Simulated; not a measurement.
Results of a calculation; reference values are marked as such.
Q: The mean radii <r> (bohr) of the occupied orbitals of an atom or ion are listed with their occupations. Code: a radial shooting solver on a logarithmic mesh with Libxc functionals. Model: scalar-relativistic Kohn-Sham, SCAN, spin-polarised, spherical densities, finite nucleus; meta-GGA in the generalised Kohn-Sham scheme; Fermi nuclear charge, rms radius of each element as measured or else 0.836 A^(1/3) + 0.57 fm.

orbital  occ.      <r>
1s          2  0.01301
2s          2  0.05457
2p          6  0.05131
3s          2   0.1399
3p          6   0.1444
3d         10   0.1315
4s          2   0.2869
4p          6   0.3034
4d         10   0.3038

Name the element and its charge. Open shells, if any, are filled with parallel spins first.

A: Z = 95, americium, charge +49: Am49+ in [Kr] 4d10. The 1s radius gives Z: for a bare nucleus <r> = (2 gamma + 1)/(2Z) with gamma = sqrt(1 - (Z/c)^2), 0.01285 bohr for Z = 95, and screening makes it slightly larger (0.01301 here). The occupations add up to 46, and the charge is Z minus that.

Time and hardware: the calculation behind this took 0.16 s of wall time on one thread (processor not recorded).
